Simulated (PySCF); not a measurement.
Radial density of Fm⁵⁸⁺ (fermium, charge +58)

UHF, [Kr] 4d6, high-spin 5D determinant. Computed with PySCF 2.14 in an uncontracted even-tempered set (18 s from 8.9 bohr⁻², ratio 2.5; 14 p from 12 bohr⁻², ratio 2.5; 8 d from 12 bohr⁻², ratio 2.5; 4 f from 51 bohr⁻², ratio 2.7; 3 g from 76 bohr⁻², ratio 2.7), with the spin-free X2C one-electron Hamiltonian (Gaussian nucleus).

| r (bohr) | 4πr²ρ (e/bohr) | 4πr²(ρα − ρβ) |
| --- | --- | --- |
| 0.0114 | 136.6 | 0.0132 |
| 0.0192 | 139.3 | 0.1543 |
| 0.0323 | 197.6 | 1.2369 |
| 0.0543 | 165.8 | 5.5196 |
| 0.0913 | 179.1 | 7.2040 |
| 0.154 | 111.3 | 0.3350 |
| 0.258 | 77.22 | 19.2053 |
| 0.435 | 13.73 | 4.0486 |
| 0.731 | 0.03755 | 0.0150 |

Densities and radii are taken from the X2C orbitals without a picture-change correction, which distorts them close to the nucleus.

Spin-orbit coupling is strong in this species (close to jj coupling), so the high-spin LS determinant is a model state, not a physical level.
